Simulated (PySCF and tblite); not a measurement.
Values are calculated unless marked as measured or tabulated.
# Conformer ensemble of C₇H₇NO, numbered as in [N:1]#[C:2][CH2:3][C:4]1=[CH:5][CH2:6][CH:7]=[CH:8][O:9]1

The ensemble was built from 60 distance-geometry starts (ETKDG and KDG, MMFF94s, GFN2-xTB) and rests on GFN2-xTB geometries. Energies: B3LYP-D3(BJ)/def2-SVP (IEF-PCM, acetonitrile), with GFN2-xTB thermal terms (modes under about 50 cm⁻¹ blended into free rotors). Symmetry numbers and mirror images are counted. Conformers within 2 kcal/mol (GFN2-xTB free energy) were kept, 9 at most. GIAO shieldings: B97-2/pcSseg-1 (IEF-PCM, acetonitrile). Shifts are against TMS (¹H), TMS (¹³C) at the same level. (PySCF 2.14, tblite 0.8.)

Torsions listed: C2–C3–C4–O9. The 6-ring runs over atoms 4–5–6–7–8–9. Of a mirror pair one member is shown.

```
conformer              shape   symmetry  E(GFN2) kcal/mol  E(DFT) kcal/mol  G(298.15 K) kcal/mol  weight %  dipole D
        1  6-ring flat; 180°         Cs              0.00             0.00                  0.00      91.2      4.08
        2   6-ring flat; 95°  C1 (pair)              0.05             1.43                  1.39       8.8      4.87
```

Weights (%) against temperature:

| T (K) | 1 | 2 | S(mix) cal/mol/K |
| --- | --- | --- | --- |
| 180 | 98.2 | 1.8 | 0.20 |
| 200 | 97.3 | 2.7 | 0.28 |
| 220 | 96.3 | 3.7 | 0.37 |
| 298.15 | 91.2 | 8.8 | 0.71 |
| 400 | 84.5 | 15.5 | 1.07 |

Averaged shifts at 298.15 K. ¹H: 6.58 (H8, 1H), 5.36 (H5, 1H), 5.09 (H7, 1H), 3.39 (H3, 2H), 3.18 (H6, 2H) ppm. ¹³C: 148.6 (C4), 145.8 (C8), 124.0 (C2), 106.3 (C7), 104.9 (C5), 26.4 (C6), 23.6 (C3) ppm.

Coordinates of conformer 1 (Å):

```xyz
16

N     3.631    1.174    0.137
C     2.882    0.328   -0.032
C     1.959   -0.753   -0.251
C     0.517   -0.359   -0.037
C     0.088    0.844    0.315
C    -1.368    1.163    0.510
C    -2.189   -0.065    0.243
C    -1.643   -1.218   -0.105
O    -0.304   -1.440   -0.264
H     2.082   -1.122   -1.275
H     2.210   -1.575    0.429
H     0.799    1.639    0.473
H    -1.669    1.977   -0.164
H    -1.542    1.524    1.532
H    -3.259    0.011    0.343
H    -2.204   -2.119   -0.304
```

Shifts are unscaled: against experiment ¹³C can be off by 15 ppm or more and ¹H by 0.8 ppm.

Search and properties took 2.9 min on 1 thread of AMD EPYC, on a host shared with other jobs (rough), launched as `OMP_NUM_THREADS=1 python ens_run.py task.json out`.
